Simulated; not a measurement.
System: sum formula SiNH$_{2}$Br$_{3}$ (charge 0, singlet). SMILES: N[Si](Br)(Br)Br

Atoms: Si1, Br2, Br3, Br4, N5, H6, H7. Bonds: Si1-Br2, Si1-Br3, Si1-Br4, Si1-N5, N5-H6, N5-H7.

Optimised bond lengths (Å) and angles (degrees) at several levels: HF/def2-TZVP with the program; B3LYP-D3(BJ)/def2-TZVP with the program; PBE0/def2-TZVP with the program.

| coordinate | HF/def2-TZVP | B3LYP-D3(BJ)/def2-TZVP | PBE0/def2-TZVP |
|---|---|---|---|
| Si1-Br2 | 2.221 | (withheld) | 2.217 |
| Si1-Br3 | 2.209 | (withheld) | 2.202 |
| Si1-N5 | 1.674 | (withheld) | 1.687 |
| N5-H6 | 0.994 | 1.008 | 1.008 |
| Br2-Si1-Br3 | 107.3 | 107.3 | 107.2 |
| Br2-Si1-N5 | 114.4 | (withheld) | 115.3 |
| Br3-Si1-Br4 | 111.3 | 111.6 | 111.6 |
| Br3-Si1-N5 | 108.3 | (withheld) | 107.8 |
| Si1-N5-H6 | 121.9 | (withheld) | 120.4 |

Complete the blanks.


- Si1-Br2, B3LYP-D3(BJ)/def2-TZVP: 2.231
- Si1-Br3, B3LYP-D3(BJ)/def2-TZVP: 2.215
- Si1-N5, B3LYP-D3(BJ)/def2-TZVP: 1.689
- Br2-Si1-N5, B3LYP-D3(BJ)/def2-TZVP: 115.1
- Br3-Si1-N5, B3LYP-D3(BJ)/def2-TZVP: 107.9
- Si1-N5-H6, B3LYP-D3(BJ)/def2-TZVP: 120.7
